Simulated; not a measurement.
`C[O][In]([F])[Cl]` + NH₃ → `C[O][In]([NH2])[F]` + HCl  (ligand exchange at the In–Cl bond)

Isolated molecules relaxed with PBE0-D4/def2-TZVP; ΔE leaves out vibrations. CCSD(T)/CBS is the MP2 limit (def2-TZVPP, def2-QZVPP) plus CCSD(T) − MP2 in def2-TZVPP, frozen cores. This one scheme is used for every species. def2 core potentials past Kr. For In outer-core shells are correlated without core-valence functions, which leaves a few kJ/mol of doubt a bond. Each species was taken in one conformer, which may not be the lowest.

```csv
species,HF/def2-TZVPP energy (Eh)
`C[O][In]([F])[Cl]`,-862.81437
NH₃,-56.22104
`C[O][In]([NH2])[F]`,-458.89181
HCl,-460.09908
```

**Question.** Work out ΔE.

**Answer.** ΔE = (-458.89181) + (-460.09908) − (-862.81437) − (-56.22104) = 0.04452 Eh = +116.9 kJ/mol. CCSD(T)/CBS gives +93.7 kJ/mol.

Largest T1 diagnostic among the species: 0.016.

In def2-TZVPP, CCSD(T) changes the Hartree–Fock value by −24.6 kJ/mol (the triples alone add −1.8 kJ/mol) and MP2 changes it by −25.0 kJ/mol. Leaving LDA and LC-ωPBE aside and taking each functional with its dispersion term where it has one, the values, not all of them listed here, spread over 12.1 kJ/mol, from BLYP-D4 to B97M-V. LDA lies −9.0 kJ/mol from PBE without D4.

Wall-clock times of runs on species here (2 to 10 atoms): BLYP-D4/def2-TZVPP single point (4 runs), 0.2 to 2.8 s each on 2 to 4 threads; PBE0-D4/def2-TZVP vibrational analysis (4 runs), 1.5 s to 2 min each on 2 to 4 threads, plus one NVIDIA H100 GPU for one of the runs. They ran on AMD EPYC 7R13 or Arm Neoverse V1 (where recorded). Some hosts and some GPUs were shared, and the program was a development build.
